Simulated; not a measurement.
PBE exchange is replaced step by step with exact exchange (0 % is PBE, 25 % PBE0; no dispersion term), basis def2-TZVP. System: PdS2⁺. Charge 1, multiplicity 2. Geometry: PBE-D4/def2-TZVP, each spin state at its own.

Geometry of the doublet:

| atom | x (Å) | y (Å) | z (Å) |
| --- | --- | --- | --- |
| Pd1 | -0.138 | 1.199 | -0.647 |
| S2 | 0.402 | -0.138 | 1.108 |
| S3 | -0.264 | -1.061 | -0.460 |

In the def2 sets Pd takes a core potential; there is no spin–orbit coupling. The structure comes from a short search, and lower isomers may exist.

HOMO and LUMO are taken over both spins.

```tsv
exact exchange (%)	HOMO (eV)	LUMO (eV)	gap (eV)	⟨S²⟩	quartet − doublet (kJ/mol)
0	-11.47	-10.67	0.80	0.753	140.4
5	-11.74	-10.49	1.25	0.754	136.4
10	-12.02	-10.32	1.69	0.755	131.1
15	-12.29	-10.15	2.14	0.756	125.4
25	-12.84	-9.79	3.05	0.758	113.2
35	-13.39	-9.43	3.97	0.762	100.0
50	-14.22	-8.82	5.40	0.785	79.2
```

Run times: 14 timed runs behind this (inputs of 3 atoms) took 2.6 to 20 s of wall time each (median 8.5 s), on 4 threads of Intel Xeon at 2.5 GHz. The hosts were shared, and the program was a development build.
